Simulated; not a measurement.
Am II, 94 electrons, occupied as [Rn] 5f6 6d1 7s1 (not the ground configuration). All-electron calculation, scalar-relativistic Kohn-Sham, BLYP, spin-polarised, spherical densities, finite nucleus; open shells are filled with parallel spins first (spin-orbit coupling, left out, can overturn this in heavy ions); Fermi nuclear charge, rms radius 5.9048 fm. Program: a radial shooting solver on a logarithmic mesh with Libxc functionals.

Normalised radial functions P(r) = r R(r), r in bohr:

r          6p down    5f up
0.0008551   0.0019   0.0000
0.001168    0.0031   0.0000
0.001609    0.0052   0.0000
0.002216    0.0085   0.0000
0.003027    0.0139   0.0000
0.004168    0.0225   0.0000
0.00574     0.0360   0.0000
0.007842    0.0556   0.0001
0.0108      0.0835   0.0002
0.01487     0.1180   0.0006
0.02032     0.1510   0.0019
0.02798     0.1669   0.0056
0.03853     0.1358   0.0155
0.05264     0.0359   0.0392
0.07249    -0.1202   0.0922
0.09983    -0.2273   0.1908
0.1364     -0.1403   0.3297
0.1878      0.1455   0.4603
0.2587      0.3204   0.4543
0.3534      0.0696   0.2023
0.4866     -0.3869  -0.2776
0.6701     -0.3801  -0.7515
0.9229      0.2324  -0.9547
1.261       0.7997  -0.8458
1.736       0.8562  -0.5729
2.391       0.5238  -0.3087
3.267       0.2026  -0.1360
4.498       0.0439  -0.0440
6.195       0.0046  -0.0093
8.463       0.0002  -0.0012
11.65       0.0000  -0.0001

6p down: eigenvalue -29.689 eV, 4 radial nodes at r = 0.0570, 0.162, 0.371, 0.832 bohr, <r> = 1.73 bohr, 90 % of the charge inside 2.50 bohr. 5f up: eigenvalue -13.235 eV, 1 radial node at r = 0.409 bohr, <r> = 1.27 bohr, 90 % of the charge inside 2.03 bohr.

Timing: the calculation behind this took 0.48 s (wall time) on one thread (processor not recorded).
